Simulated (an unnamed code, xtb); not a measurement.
One start relaxed at several levels (xtb for GFN2-xTB, else the unnamed code in def2-TZVP with def2 ECPs; the unnamed code runs unrestricted): [Ru(O)4]+ (intended: bonds Ru1–O2, Ru1–O3, Ru1–O4, Ru1–O5), positions of Ru1 and O5 exchanged.

```xyz
5

Ru    -0.8662    -0.0512     1.3485
O     -0.9646     0.3072    -1.2437
O      1.1048     1.1563     0.1178
O      0.7261    -1.4123    -0.2228
O      0.0000     0.0000     0.0000
```
Charge +1, spin multiplicity 2.

Bonds are judged by distance (1.2 times the sum of covalent radii, 1.32 for bridging hydrogen, 1.5 where pieces are held stiffly; atoms across a flat four-ring of two O, N, S or halogen bridges, and doubly bridged s-block atoms, are not joined).

The multiplicity alone is fixed; the levels may sit in different spatial states.

```
level       first stationary point  lowering from it (kcal/mol)                                         final structure  point group   O–O bonds (Å)  O–Ru bonds (Å)  lowest mode (cm⁻¹)  rough cost (core-s, shared machine)
----------  ----------------------  ---------------------------  ------------------------------------------------------  -----------  --------------  --------------  ------------------  -----------------------------------
GFN2-xTB                   minimum                          0.0  lost Ru–O; formed O–O, O–O, O–O (bonds: 3 O–O, 3 O–Ru)           Cs  1.186 to 1.283  1.929 to 2.019                 170                                    -
PBE-D3(BJ)                 minimum                          0.0                       formed O–O (bonds: 1 O–O, 4 O–Ru)           C2           1.298  1.655 to 1.993                 147                                  300
```

Spin–orbit coupling is left out, which matters for heavy atoms. The multiplicity was held at 2; other spin states were not compared, and one may lie lower.
GFN2-xTB: Another start of this set ends 20.2 kcal/mol lower at this level (the intended structure, bonds Ru1–O2, Ru1–O3, Ru1–O4, Ru1–O5; Td).
GFN2-xTB: This xTB method has no spin polarisation; the multiplicity only sets the occupations.
PBE-D3(BJ): The intended structure (bonds Ru1–O2, Ru1–O3, Ru1–O4, Ru1–O5) lies 1.39 kcal/mol higher at this level.
PBE-D3(BJ): At the end point <S²> = 0.77.
